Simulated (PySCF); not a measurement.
# Ga: a base run and its variants

Base input, run as `OMP_NUM_THREADS=1 python input.py` with PySCF 2.14:

```python
from pyscf import gto, scf
from pyscf.prop.polarizability import uhf as pol

mol = gto.M(
    atom='Ga 0 0 0',
    basis='sapporo-dkh3-dzp-2012',
    charge=0,
    spin=1,
    symmetry=True,
    verbose=4,
)
mf = scf.UHF(mol)
mf = mf.sfx2c1e()
mf.kernel()
print('polarizability (a.u.)')
print(pol.Polarizability(mf).polarizability().round(4))
mf.dip_moment()
print('orbital energies (hartree):', [e[max(0, n-3):n+3].round(4) for e, n in zip(mf.mo_energy, mol.nelec)])
```

Base result: E(SCF) = -1942.138336 Eh, 9 cycles, ⟨S²⟩ = 0.751, α(xx, yy, zz) = 31.2, 38.3, 31.2 bohr³. No search for the lowest solution was made.

Hardware: Arm Neoverse V1, 1 thread, shared host. Wall time 1.5 s, peak memory 0.13 GiB.

Each row names what differs from the base; energies in brackets are changes from the base.

| change | result |
| --- | --- |
| functional: none (Hartree–Fock) → revpbe; SCF type: UHF → UKS; step after the SCF: polarizability → analyze | E(SCF) = -1943.693625 Eh, 7 cycles, ⟨S²⟩ = 0.750 |
| functional: none (Hartree–Fock) → lc_wpbe; SCF type: UHF → UKS; step after the SCF: polarizability → analyze | E(SCF) = -1943.564325 Eh, 9 cycles, ⟨S²⟩ = 0.751 |
| smearing width (hartree): none → 0.2; step after the SCF: polarizability → none [unsound on purpose] [smearing does not keep the typed spin] | E(SCF) = -1941.353995 Eh (+21.3430 eV), 14 cycles |
| functional: none (Hartree–Fock) → tpssh; SCF type: UHF → UKS; step after the SCF: polarizability → analyze | E(SCF) = -1943.763706 Eh, 7 cycles, ⟨S²⟩ = 0.750 |
| spin-free X2C: on → off [unsound on purpose] | E(SCF) = -1912.655446 Eh, 9 cycles, ⟨S²⟩ = 0.750, α(xx, yy, zz) = 33.3, 38.9, 33.3 bohr³ |
| functional: none (Hartree–Fock) → bhandhlyp; SCF type: UHF → UKS; step after the SCF: polarizability → analyze | E(SCF) = -1943.758201 Eh, 8 cycles, ⟨S²⟩ = 0.750 |
| basis set: sapporo-dkh3-dzp-2012 → aug-cc-pvdz; spin-free X2C: on → off | E(SCF) = -1923.189976 Eh, 9 cycles, ⟨S²⟩ = 0.750, α(xx, yy, zz) = 46.7, 84.5, 46.7 bohr³ |
| initial guess: minao → chk (no such guess here, so PySCF falls back to its default) | E(SCF) = -1942.138336 Eh (+0.0000 eV), 9 cycles, ⟨S²⟩ = 0.751, α(xx, yy, zz) = 31.2, 38.3, 31.2 bohr³ |
| electric field along z (a.u.): none → 0.05; point-group symmetry: on → off | E(SCF) = -1942.186528 Eh (-1.3114 eV), 11 cycles, ⟨S²⟩ = 0.762, α(xx, yy, zz) = 36.0, 36.0, 34.9 bohr³ |
| charge: 0 → 2 [another spin of the ion may lie lower] | E(SCF) = -1941.248106 Eh (+24.2244 eV), 8 cycles, ⟨S²⟩ = 0.750, α(xx, yy, zz) = 11.7, 11.7, 11.7 bohr³ |
| DIIS space: default → off [unsound on purpose] | not converged: SCF after 50 cycles |
| basis set: sapporo-dkh3-dzp-2012 → sbkjc; core potential: off → on; spin-free X2C: on → off | E(SCF) = -257.130622 Eh, 11 cycles, ⟨S²⟩ = 0.751, α(xx, yy, zz) = 26.3, 26.3, 28.7 bohr³ |
| PCM solvent, dielectric constant: none → 78.36; step after the SCF: polarizability → analyze | E(SCF) = -1942.143180 Eh (-0.1318 eV), 9 cycles, ⟨S²⟩ = 0.751 |
| density fitting: none → def2-universal-jkfit | E(SCF) = -1942.138856 Eh (-0.0141 eV), 9 cycles, ⟨S²⟩ = 0.751, α(xx, yy, zz) = 31.2, 38.3, 31.2 bohr³ |
| step after the SCF: polarizability → tdhf; number of roots: default → 3 | stops with IndexError (index 4 is out of bounds for axis 0 with size 4) after the SCF |
| step after the SCF: polarizability → tdhf; number of roots: default → 8 | stops with ValueError (could not broadcast input array from shape (3,) into shape (4,)) after the SCF |
| step after the SCF: polarizability → tda; number of roots: default → 8 | E(SCF) = -1942.138336 Eh (+0.0000 eV), 9 cycles, ⟨S²⟩ = 0.751, first excitations without spin–orbit coupling 4.19, 4.19, 5.60, 5.71, 5.71 eV |
| basis set: sapporo-dkh3-dzp-2012 → cc-pcvdz; spin-free X2C: on → off | E(SCF) = -1923.190000 Eh, 8 cycles, ⟨S²⟩ = 0.750, α(xx, yy, zz) = 30.4, 36.3, 30.4 bohr³ |
| spin (2S): 1 → 2 [unsound on purpose] | stops with RuntimeError (Electron number 31 and spin 2 are not consistent) |
| step after the SCF: polarizability → stability; point-group symmetry: on → off | E(SCF) = -1942.141269 Eh (-0.0798 eV), 9 cycles, ⟨S²⟩ = 0.761, internal stable; real -> complex stable; UHF/UKS -> GHF/GKS unstable |

**Question.** Order these changes by how far they move the SCF energy from the base, largest first: (1) PCM solvent, dielectric constant: none → 78.36; step after the SCF: polarizability → analyze; (2) density fitting: none → def2-universal-jkfit; (3) electric field along z (a.u.): none → 0.05; point-group symmetry: on → off.

**Answer.** (3) -1.3114 eV, (1) -0.1318 eV, (2) -0.0141 eV.
